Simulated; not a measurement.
Two isomers of CH4FOSi: A = `[CH2][SiH](O)F`•, B = `C[Si](O)F`•.

Program: an electronic-structure code. Geometries: PBE0-D4/def2-TZVP. ΔE: electronic, gas phase. CCSD(T)/CBS adds triple-zeta CCSD(T) − MP2 to the extrapolated MP2 energy (def2 sets, frozen cores). Functionals use def2-TZVPP. B3LYP here is the variant with VWN-RPA as its local correlation; programs differ in this. Open shells (•) are unrestricted, without spin–orbit coupling. One conformer a species, not always the lowest.

A:

Z-matrix (Å, degrees):
```
Si
O 1 1.633
F 1 1.599 2 110.7
C 1 1.832 2 112.6 3 -119.2
H 1 1.476 2 105.1 3 115.8
H 2 0.958 1 118.2 3 72.3
H 4 1.086 1 122.7 2 132.9
H 4 1.086 1 122.3 2 -50.3
```

B:

Z-matrix (Å, degrees):
```
C
Si 1 1.860
H 1 1.094 2 108.9
H 1 1.091 2 110.4 3 -119.4
H 1 1.091 2 110.8 3 119.8
O 2 1.643 1 106.6 3 57.6
F 2 1.609 1 108.5 3 -59.9
H 6 0.959 2 118.3 1 -178.1
```

(1) Which isomer does CCSD(T)/CBS put lower? Give the gap. (An estimate is asked.)

(2) Give E(B) − E(A) in kcal/mol with r2SCAN-D4, B2PLYP, CCSD(T)/def2-TZVPP, PBE0-D4, B3LYP-D4, PBE-D4, LDA (SPW92). (Best estimate.)

(3) Does the order hold for the free energy at 298.15 K (harmonic terms from PBE0-D4)? (Estimate.)

Largest T1 diagnostic: 0.013.

Results:

(1) The program gave: B, by 7.7 kcal/mol.

(2) Computed: r2SCAN-D4 -8.8, B2PLYP -8.3, CCSD(T)/def2-TZVPP -7.3, PBE0-D4 -10.4, B3LYP-D4 -8.7, PBE-D4 -12.9, LDA (SPW92) -16.2. None reverses the order clearly.

(3) The program gave: Yes: G(B) − G(A) = -5.2 kcal/mol, for one conformer each.

From r2SCAN to r2SCAN0 (25 % exact exchange), in def2-TZVPP and without D4, E(B) − E(A) moves by +1.1 kcal/mol. Leaving LDA and LC-ωPBE aside and taking each functional with its dispersion term where it has one, the values, not all of them listed here, spread over 7.5 kcal/mol, from PBE-D4 to BHLYP-D4. LDA lies −3.4 kcal/mol from PBE without D4.

Wall times of runs on species here (8 atoms): PBE-D4/def2-TZVPP single point (2 runs), 1 to 1.8 s each; B3LYP-D4/def2-TZVPP single point (2 runs), 1.4 to 2.3 s each; BHLYP-D4/def2-TZVPP single point (2 runs), 1.4 to 2.4 s each; r2SCAN-D4/def2-TZVPP single point (2 runs), 1.9 to 3.6 s each; PBE0-D4/def2-TZVP relaxation (2 runs), 16 to 17 s each; CCSD(T)/def2-TZVPP single point (2 runs), 51 s to 1.8 min each. They ran on 4 threads of Arm Neoverse V2 or Intel Xeon Platinum 8581C. The hosts were shared with other jobs. The program was a development build.
